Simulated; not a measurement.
Question: Isoelectronic series with 87 electrons, all held in the configuration [Rn] 7s1, which need not be the ground one along the series. Calculated with a radial shooting solver on a logarithmic mesh with Libxc functionals: non-relativistic Kohn-Sham, PBE, spin-unpolarised, spherical densities, point nucleus. Total energies (hartree) and orbital eigenvalues (hartree):

ion    E (hartree)         7s         6p         6s         5d
Fr     -22479.6791   -0.07158   -0.46277   -0.83607   -2.35933
U5+    -25662.5830   -1.40988   -2.75489   -3.33952   -6.28161
Bk10+  -29072.6856   -3.52849   -6.03544   -6.82478  -11.55537
Bh20+  -36570.6975   -9.62601  -15.04857  -16.23737  -25.54613
Cn25+  -40657.6760  -13.53307  -20.70150  -22.08782  -34.16672
Ts30+  -44969.6055  -17.98982  -27.09339  -28.67663  -43.84034

Estimate the row of No15+.

Answer: E (hartree) -32708.9143; 7s -6.28307; 6p -10.15085; 6s -11.14098; 5d -17.99810.

Time and hardware: 7 timed runs behind this took 0.13 to 0.18 s of wall time each (median 0.14 s), on one thread (processor not recorded).
